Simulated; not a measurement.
Results of a calculation; reference values are marked as such.
Ta VI, configuration [Xe] 4f(5/2: 6, 7/2: 7) 6p(1/2: 1, 3/2: 0) (not the ground configuration).

Code: a radial shooting solver on a logarithmic mesh with Libxc functionals. Model: Dirac Kohn-Sham, relativistic LDA (MacDonald-Vosko exchange, VWN5 correlation), spin-unpolarised, spherical densities, finite nucleus; Fermi nuclear charge, rms radius 5.3507 fm.

Energy parts (hartree):
total: -15578.1999
kinetic: 17416.3679
electron-nucleus: -38647.6566
Hartree: 5928.3781
exchange-correlation: -275.2893

Orbitals (lengths in bohr, moments of r in powers of bohr; <r^-3> diverges for s and p1/2; r(90%) holds 90 % of the orbital's charge):
orbital	occ.	eigenvalue (hartree)	r(90%)	<r^-3>	<r^2>	<r>
1s1/2	2	-2457.224	0.0341	-	0.0004830	0.01875
2s1/2	2	-424.7344	0.123	-	0.007373	0.07865
2p1/2	2	-406.4938	0.108	-	0.005268	0.06510
2p3/2	4	-360.4085	0.118	15440	0.006468	0.07290
3s1/2	2	-99.46518	0.301	-	0.04820	0.2050
3p1/2	2	-91.27087	0.293	-	0.04422	0.1948
3p3/2	4	-81.34117	0.313	3473	0.05083	0.2093
3d3/2	4	-67.37753	0.285	601.1	0.03944	0.1832
3d5/2	6	-65.20233	0.291	514.0	0.04126	0.1877
4s1/2	2	-22.40899	0.660	-	0.2385	0.4594
4p1/2	2	-19.01510	0.676	-	0.2460	0.4646
4p3/2	4	-16.70822	0.724	807.0	0.2817	0.4975
4d3/2	4	-11.09235	0.772	122.2	0.3072	0.5147
4d5/2	6	-10.66437	0.789	102.4	0.3206	0.5260
5s1/2	2	-5.12032	1.52	-	1.276	1.068
5p1/2	2	-4.07745	1.67	-	1.507	1.157
5p3/2	4	-3.70565	1.79	129.7	1.729	1.240
4f5/2	6	-3.62648	1.000	18.67	0.4566	0.6067
4f7/2	7	-3.54957	1.01	17.83	0.4697	0.6151
6p1/2	1	-1.56854	3.62	-	7.368	2.574
6p3/2	0	-1.48482	3.80	30.05	8.143	2.707

The highest occupied level is 6p1/2 at -42.682 eV. The electron density at the nucleus is 1.294e+06 e/bohr^3. The density falls to 0.001 e/bohr^3 at r = 3.68 bohr. Summed over all electrons, <r^2> = 31.97 bohr^2, which gives a Langevin (diamagnetic) susceptibility term of -25.3 x 10^-6 cm^3/mol.

The calculation behind this needed 0.23 s of wall time on one thread (processor not recorded).
